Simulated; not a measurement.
Final energies of W(O)Cl4 in kcal/mol relative to the state "singlet", each level at its own relaxed geometry (unnamed code in def2-TZVP with def2 ECPs; open shells unrestricted; singlets unrestricted at PBE, unrestricted at r2SCAN). Multiplicity 5 is not shown (unconverged, doubtful, dissociated or too high). A few starts can't show that the lowest structure is among them.

The multiplicity alone is fixed; the levels may sit in different spatial states of the open shells.

The structure taken as zero, at r2SCAN/def2-TZVP with def2 ECPs:

```xyz
6

W      0.0716    -0.0224    -0.0395
O      1.4911    -0.4668    -0.8221
Cl     0.4787    -0.5401     2.1612
Cl    -1.2545     0.7830    -1.7335
Cl    -1.2157    -1.9233    -0.1124
Cl     0.4288     2.1696     0.5463
```
Charge 0, spin multiplicity 1.

```json
[
 {"state": "singlet", "ends at r2SCAN as": "bonds of the start, square pyramidal, O at the apex, trans Cl/Cl, Cl/Cl (C4v)", "PBE": "0.0", "r2SCAN": "0.0"},
 {"state": "triplet", "ends at r2SCAN as": "bonds of the start, distorted square pyramidal, O at the apex (C4v)", "PBE": "44.3", "r2SCAN": "44.7"}
]
```

Spin–orbit coupling is left out, which matters for heavy atoms.
